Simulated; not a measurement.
The numbers below are computed, except where a source is named.
Species: Ca16+. Configuration: [He] 2s2. Level of theory: non-relativistic Kohn-Sham, PW91, spin-polarised, spherical densities, point nucleus (a radial shooting solver on a logarithmic mesh with Libxc functionals).

Normalised radial functions P(r) = r R(r), r in bohr:

r	1s	2s	2p
0.003672	0.5993	0.1972	0.0040
0.004449	0.7149	0.2352	0.0058
0.005434	0.8561	0.2815	0.0085
0.006584	1.0137	0.3331	0.0124
0.007978	1.1946	0.3921	0.0179
0.009666	1.3994	0.4587	0.0259
0.01171	1.6276	0.5323	0.0372
0.01419	1.8769	0.6118	0.0533
0.0172	2.1419	0.6946	0.0759
0.02083	2.4137	0.7766	0.1075
0.02545	2.6895	0.8545	0.1533
0.03083	2.9280	0.9126	0.2135
0.03736	3.1172	0.9421	0.2942
0.04527	3.2300	0.9281	0.4000
0.05485	3.2395	0.8535	0.5355
0.06646	3.1236	0.7012	0.7035
0.08053	2.8722	0.4578	0.9037
0.09758	2.4939	0.1190	1.1298
0.1192	1.9997	-0.3229	1.3772
0.1444	1.4848	-0.7974	1.6004
0.175	0.9959	-1.2618	1.7744
0.212	0.5914	-1.6393	1.8604
0.2569	0.3030	-1.8486	1.8217
0.3113	0.1298	-1.8339	1.6407
0.3771	0.0447	-1.5956	1.3357
0.457	0.0119	-1.2025	0.9630
0.5582	0.0021	-0.7530	0.5863
0.6763	0.0003	-0.3961	0.3046
0.8195	0.0000	-0.1655	0.1272
0.9929	0.0000	-0.0523	0.0407

1s: eigenvalue -4777.9 eV, 0 radial nodes, <r> = 0.0768 bohr, 90 % of the charge inside 0.137 bohr. 2s: eigenvalue -1048.6 eV, 1 radial node at r = 0.103 bohr, <r> = 0.325 bohr, 90 % of the charge inside 0.496 bohr. 2p (empty): eigenvalue -1007.4 eV, 0 radial nodes, <r> = 0.278 bohr, 90 % of the charge inside 0.447 bohr.

The calculation behind this needed 0.06 s (wall time) on one thread (processor not recorded).
